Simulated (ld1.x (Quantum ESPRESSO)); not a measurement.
# Building the ultrasoft potential for tin (Sn) (PBE, scalar-relativistic).

The input file (ld1.x (Quantum ESPRESSO) 7.5):

```
&input
   title='Sn', zed=50., rel=1, dft='PBE', iswitch=3,
   config='[Kr] 4d10 5s2 5p1 5d-2',
   nld=3, rlderiv=2.55, eminld=-3.0, emaxld=5.0, deld=0.02
 /
 &inputp
   pseudotype=3, tm=.true., lloc=-1, rcloc=1.65,
   nlcc=.false.,
   which_augfun='PSQ', rmatch_augfun=1.20,
   file_pseudopw='Sn.UPF', file_wfcaegen='ae.wfc', file_wfcncgen='nc.wfc', file_beta='beta', file_chi='chi', file_wfcusgen='us.wfc'
 /
6
5S  1  0   2.00   0.00  1.85  2.35  0.0
5S  1  0   0.00   3.15  1.85  2.35  0.0
5P  2  1   1.00   0.00  1.65  2.00  0.0
5P  2  1   0.00   0.45  1.65  2.00  0.0
5D  3  2  -2.00   0.15  1.45  1.85  0.0
5D  3  2  -2.00   2.60  1.45  1.85  0.0
 &test
   configts(1)='5s2 5p1'
 /
```

Command:

```bash
ld1.x < Sn.in > Sn.out
```

Output (shortened: banner, matrices, multipoles, cross overlaps and the repeated all-electron block are left out):

```
[... start of the log left out ...]
     s(1S/1S) =  1.000000  <r> =   0.0291  <r2> =    0.0011  r(max) =   0.0188
     s(2S/2S) =  1.000000  <r> =   0.1255  <r2> =    0.0186  r(max) =   0.1054
     s(2P/2P) =  1.000000  <r> =   0.1096  <r2> =    0.0147  r(max) =   0.0853
     s(3S/3S) =  1.000000  <r> =   0.3393  <r2> =    0.1317  r(max) =   0.3090
     s(3P/3P) =  1.000000  <r> =   0.3377  <r2> =    0.1323  r(max) =   0.3013
     s(4S/4S) =  1.000000  <r> =   0.8186  <r2> =    0.7582  r(max) =   0.7412
     s(4P/4P) =  1.000000  <r> =   0.8858  <r2> =    0.8967  r(max) =   0.7890
     s(3D/3D) =  1.000000  <r> =   0.3146  <r2> =    0.1175  r(max) =   0.2498
     s(4D/4D) =  1.000000  <r> =   1.0964  <r2> =    1.4284  r(max) =   0.8829
     s(5S/5S) =  1.000000  <r> =   2.3063  <r2> =    6.0310  r(max) =   1.9897
     s(5P/5P) =  1.000000  <r> =   2.9046  <r2> =    9.6605  r(max) =   2.4302

     ------------------------ End of All-electron run ------------------------

     --------------------- Generating US pseudopotential ---------------------

      Generating local potential from pseudized AE potential:
      Matching radius rcloc =   1.6500

      Local pseudo, rcloc= 1.670 Estimated cut-off energy=     8.71 Ry
      Wfc-us  5S rcutus= 2.370  Estimated cut-off energy=     8.46 Ry
      Wfc-us  5S rcutus= 2.370  Estimated cut-off energy=    18.88 Ry
      Wfc-us  5P rcutus= 1.990  Estimated cut-off energy=    18.00 Ry
      Wfc-us  5P rcutus= 1.990  Estimated cut-off energy=    19.51 Ry
      Wfc-us  5D rcutus= 1.846  Estimated cut-off energy=    62.91 Ry
      Wfc-us  5D rcutus= 1.846  Estimated cut-off energy=    31.06 Ry

     Q pseudized with Bessel functions
     Expected ecutrho=     350.8120 due to l1=  2   l2=  2

 %%%%%%%%%%%%%%%%%%%%%%%%%%%%%%%%%%%%%%%%%%%%%%%%%%%%%%%%%%%%%%%%%%%%%%%%%%%%%%
     Error in routine chargeps (1):
     negative rho
 %%%%%%%%%%%%%%%%%%%%%%%%%%%%%%%%%%%%%%%%%%%%%%%%%%%%%%%%%%%%%%%%%%%%%%%%%%%%%%

     stopping ...
```

The run stopped because the spherical valence density built from the smooth waves and the augmentation charge turned negative at some radius.

The run took about 0.13 s on one core of a shared server CPU.
